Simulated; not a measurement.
Start from `CCB(Cl)Br` and change one atom or group to get `CB(Cl)Br`.

PBE0-D4/def2-TZVP geometries, multiplicity 1. Each molecule was computed in one conformer, which needn't be the lowest.

Scalar relativity is left out up to krypton.

```json
{"property": "HOMO energy (ωB97M-V/def2-TZVPP) / eV", "`CCB(Cl)Br`": "-10.56"}
{"property": "HOMO–LUMO gap (B3LYP/def2-TZVPP) / eV", "`CCB(Cl)Br`": "6.55"}
{"property": "size of the dipole moment (B3LYP/def2-TZVPP) / D", "`CCB(Cl)Br`": "1.49"}
{"property": "size of the dipole moment (ωB97M-V/def2-TZVPP) / D", "`CCB(Cl)Br`": "1.52"}
{"property": "HOMO energy (B3LYP/def2-TZVPP) / eV", "`CCB(Cl)Br`": "-8.06"}
{"property": "LUMO energy (PBE/def2-TZVPP) / eV", "`CCB(Cl)Br`": "-2.27"}
```

**Question.** Give the same properties after the change, and the shifts. (Best estimate.)

**Answer.** The calculation gave: 
```csv
property,`CB(Cl)Br`,shift
HOMO energy (ωB97M-V/def2-TZVPP) / eV,-10.61,-0.05
HOMO–LUMO gap (B3LYP/def2-TZVPP) / eV,6.54,-0.01
size of the dipole moment (B3LYP/def2-TZVPP) / D,1.41,-0.08
size of the dipole moment (ωB97M-V/def2-TZVPP) / D,1.44,-0.08
HOMO energy (B3LYP/def2-TZVPP) / eV,-8.11,-0.05
LUMO energy (PBE/def2-TZVPP) / eV,-2.32,-0.05
```

Dipoles are sizes alone; their direction can turn.

B3LYP here is the variant with VWN-RPA as its local correlation; programs differ in this.

Spin–orbit coupling is left out; it splits and shifts lone-pair levels of the heavy atoms by tenths of an eV.

Positive LUMOs are unbound, so they and the gaps depend on the basis.

Wall-clock times of runs on species here (7 to 10 atoms): PBE0-D4/def2-TZVPP single point (2 runs), 4 to 4.9 s each; B97M-V/def2-TZVPP single point (2 runs), 11 to 13 s each; wB97M-V/def2-TZVPP single point (2 runs), 13 to 16 s each; PBE0-D4/def2-TZVP relaxation (2 runs), 33 to 39 s each; PBE0-D4/def2-TZVP vibrational analysis (2 runs), 2.9 to 3.1 min each. They ran on 2 to 4 threads (processor not recorded). The program was a development build.
